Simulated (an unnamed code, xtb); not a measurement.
One start, two levels: Si(Me)3(NMe2), start shape: square planar, trans C/C, C/N.

```xyz
22

C      2.0596    -0.4124     0.6759
N      1.0599    -0.0560    -0.3024
C      1.3998    -0.5597    -1.6108
Si    -0.5857     0.2426     0.1514
C     -0.4845    -1.1680     1.4462
C     -2.3943     0.5707     0.6503
C     -0.6862     1.6445    -1.1354
H      1.8250     0.0478     1.6302
H      2.1256    -1.4980     0.8135
H      3.0367    -0.0528     0.3460
H      1.4265    -1.6555    -1.6334
H      0.6746    -0.2154    -2.3408
H      2.3869    -0.1919    -1.8993
H      0.5208    -1.2661     1.8476
H     -1.1528    -0.9921     2.2830
H     -0.7549    -2.1272     1.0128
H     -2.9260     1.1382    -0.1051
H     -2.4623     1.1159     1.5863
H     -2.9207    -0.3680     0.7887
H     -1.7192     1.9303    -1.2999
H     -0.2797     1.3432    -2.0957
H     -0.1493     2.5302    -0.8091
```
Charge 0, spin multiplicity 1.

With GFN2-xTB (xtb) the first stationary point (minimum) lies 57.8 kcal/mol below the start; the intended bonds are there, in a shape that is tetrahedral; point group Cs.

**Question.** What does PBE0/def2-SVP, restricted as run in the unnamed code give from the same start?

**Answer.** The same connectivity: the first stationary point (minimum) lies 95.8 kcal/mol below the start; the intended bonds are there, in a shape that is tetrahedral; point group Cs.
Distances (Å): C1–N2 1.440, C1–H8 1.100, C1–H9 1.107, C1–H10 1.111, N2–C3 1.440, N2–Si4 1.754, C3–H11 1.107, C3–H12 1.100, C3–H13 1.111, Si4–C5 1.882, Si4–C6 1.882, Si4–C7 1.889, C5–H14 1.101, C5–H15 1.102 (the first ones only); angles (°): N2–C1–H8 111.2, N2–C1–H9 111.0, N2–C1–H10 113.2, H8–C1–H9 107.0, H8–C1–H10 107.4, H9–C1–H10 106.7, C1–N2–C3 112.9, C1–N2–Si4 121.7, C3–N2–Si4 121.7, N2–C3–H11 111.0, N2–C3–H12 111.2, N2–C3–H13 113.2, H11–C3–H12 107.0, H11–C3–H13 106.7 (the first ones only).  Bonds are judged by distance (1.2 times the sum of covalent radii, 1.32 for bridging hydrogen, 1.5 where pieces are held stiffly; atoms across a flat four-ring of two O, N, S or halogen bridges, and doubly bridged s-block atoms, are not joined).
